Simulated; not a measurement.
The numbers below are computed, except where a source is named.
Rn13+, 73 electrons, occupied as [Kr] 4d10 4f14 5s1 5p6 5d5 6d1 (not the ground configuration). Code: a radial shooting solver on a logarithmic mesh with Libxc functionals. Model: Dirac Kohn-Sham, LDA (Slater exchange, Perdew-Wang correlation), spin-unpolarised, spherical densities, finite nucleus; open shells are shared between the two j in proportion to 2j + 1; Fermi nuclear charge, rms radius 5.6915 fm.

X-ray form factor f0, the Fourier transform of the density (f0(0) = 73):

sin(theta)/lambda (1/angstrom)  f0 (electrons)
0.05                                    72.633
0.1                                     71.570
0.15                                    69.911
0.2                                     67.790
0.25                                    65.352
0.3                                     62.721
0.4                                     57.248
0.5                                     51.890
0.6                                     46.935
0.8                                     38.688
1                                       32.387
1.25                                    26.272
1.5                                     21.650
2                                       16.153

Cost: the run behind this took 0.21 s on one thread (processor not recorded).
